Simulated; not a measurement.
A nudged elastic band was laid between two geometries of C2H8OSiTe (13 atoms, charge 0, multiplicity 1).

Theory: RKS PBE-D4/def2-SVP.

```yaml
movable_images: 5
climbing_image: yes
spring: 5.0 eV/Å²
optimiser: quadratic models (default)
start_path: IDPP
force_threshold: 0.03 eV/Å
iteration_limit: 60
end_points: relaxed
```

Image 0:

```xyz
13
Properties=species:S:1:pos:R:3
C -1.658 -0.568 1.086
O -1.085 0.074 -0.039
C 0.288 -0.058 -0.161
Si 0.866 0.620 -1.849
Te 1.482 1.095 1.404
H -2.749 -0.393 1.046
H -1.458 -1.665 1.075
H -1.246 -0.139 2.030
H 0.646 -1.101 0.012
H 0.758 2.119 -1.846
H -0.002 0.066 -2.949
H 2.292 0.204 -2.069
H 1.888 -0.288 2.275
```

Image 6:

```xyz
13
Properties=species:S:1:pos:R:3
C -1.611 -0.345 1.239
O -1.039 0.297 0.115
C 0.250 -0.095 -0.200
Si 0.768 0.648 -1.881
Te 1.830 0.599 1.291
H -1.654 -1.451 1.100
H -1.019 -0.125 2.159
H -2.638 0.048 1.357
H 0.391 -1.202 -0.173
H 0.991 2.126 -1.723
H -0.318 0.419 -2.899
H 2.035 -0.020 -2.330
H 2.035 -0.933 1.960
```

What changes between the two ends?

No bond is made or broken. The dihedral H7–C1–O2–C3 goes from -59 to 62°. The two ends are copies of one structure, up to a mirror image or an exchange of like atoms.

Give the energies along the band, and the barrier.

The run converged. The highest image is number 3 of 0 to 6, 10.8 kJ/mol above the ends, which have the same energy within 2 meV. A vibrational analysis at the climbing image gives one clearly imaginary mode, 215i cm⁻¹: a first-order saddle point.

| image | path coordinate (Å) | energy (kJ/mol) | dihedral H7–C1–O2–C3 (°) |
| --- | --- | --- | --- |
| 0 | 0.00 | 0.0 | -59 |
| 1 | 0.61 | 2.1 | -43 |
| 2 | 1.23 | 7.5 | -22 |
| 3 | 1.84 | 10.8 | 3 |
| 4 | 2.43 | 7.5 | 28 |
| 5 | 3.03 | 2.1 | 47 |
| 6 | 3.62 | 0.0 | 62 |

What is the geometry of the highest image?


```xyz
13
Properties=species:S:1:pos:R:3
C -1.654 -0.401 1.201
O -1.031 0.263 0.108
C 0.272 -0.087 -0.188
Si 0.792 0.688 -1.853
Te 1.816 0.643 1.334
H -2.532 -0.974 0.832
H -0.955 -1.096 1.714
H -2.001 0.350 1.941
H 0.457 -1.188 -0.169
H 0.955 2.172 -1.684
H -0.266 0.426 -2.894
H 2.091 0.070 -2.284
H 2.077 -0.900 1.956
```

What are the harmonic wavenumbers there?

215i, 107, 112, 134, 164, 198, 247, 391, 406, 558, 594, 642, 793, 877, 894, 910, 944, 1003, 1106, 1113, 1204, 1262, 1393, 1413, 1420, 2046, 2156, 2175, 2190, 2939, 2946, 3039, 3045 cm⁻¹.

The band took 7 iterations and of the order of 4 core-minutes.

Time of the run: 2 min on 2 threads of Arm Neoverse V1, on a shared host, peak memory 0.18 GiB.
